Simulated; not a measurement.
Cartesian coordinates in Å:
```
O 0.359 2.472 -0.518
Sn 0.796 0.559 -0.726
C -1.004 -0.667 -0.329
Si 0.195 -1.050 1.057
H 0.594 2.799 0.352
H 1.490 0.390 -2.263
H -1.234 -1.464 -1.033
H -1.892 -0.099 -0.059
H -0.126 -0.544 2.415
H 0.822 -2.395 1.104
```

Total charge 0; spin multiplicity 1. Sn: def2 effective core potential.

Question: List the CAM-B3LYP/def2-TZVPP orbital energies in eV. (An estimate is asked.)

Answer: The calculation gave: Occupied: -1801.44, -521.91, -278.38, -146.00, -140.77, -101.36, -101.30, -101.29, -95.67, -95.66, -95.62, -30.37, -29.85, -29.80, -29.75, -29.71, -27.75, -20.93, -16.39, -15.59, -13.58, -13.26, -11.88, -11.46, -10.90, -10.26, -8.99, -7.42. Lowest empty: -0.33, 0.42, 0.91, 1.86, 2.10, 2.25, 2.99, 3.25.
